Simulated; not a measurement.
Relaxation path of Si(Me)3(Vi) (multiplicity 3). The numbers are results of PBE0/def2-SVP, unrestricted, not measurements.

```xyz
18

C      2.1833    -0.8958     1.0989
C      1.5597     0.1896     0.5704
Si    -0.1889     0.1501    -0.1184
C     -0.6154     1.9258    -0.6939
C     -1.4171    -0.3883     1.2457
C     -0.2654    -1.0163    -1.6017
H      3.1921    -0.8112     1.4743
H      1.7045    -1.8360     1.1145
H      2.0682     1.1586     0.5750
H     -1.6264     1.9612    -1.1114
H      0.0226     2.2811    -1.4718
H     -0.5798     2.6586     0.0966
H     -1.4157     0.2451     2.1048
H     -2.4663    -0.3959     0.8579
H     -1.2245    -1.3807     1.5688
H      0.3880    -0.7515    -2.3393
H     -0.0521    -2.0481    -1.3087
H     -1.2668    -1.0464    -2.0618
```
Charge 0, spin multiplicity 3.

Energy above the end point at the optimiser's evaluations (trial steps that it rejected included):

```
evaluation | kcal/mol
        1 | ############################## 40.34
        3 | ############# 17.47
        5 | ######## 10.27
        6 | #### 5.22
        8 | # 1.82
       10 |  0.12
       12 |  0.05
       14 |  0.03
       16 |  0.01
       17 |  0.00
       19 |  0.00
       21 |  0.00
```

Distances along the way (Å):

| evaluation | C1–C2 | C6–H16 | C1–H8 |
|---|---|---|---|
| 1 | 1.36 | 1.02 | 1.06 |
| 5 | 1.52 | 1.10 | 1.13 |
| 9 | 1.45 | 1.10 | 1.10 |
| 13 | 1.45 | 1.10 | 1.10 |
| 17 | 1.45 | 1.10 | 1.10 |
| 21 | 1.45 | 1.10 | 1.10 |

Outcome: the intended bonds are there, in a shape that is tetrahedral; minimum (Cs). At this level the state lies 57.1 kcal/mol above the end found at multiplicity 1. <S²> = 2.01.
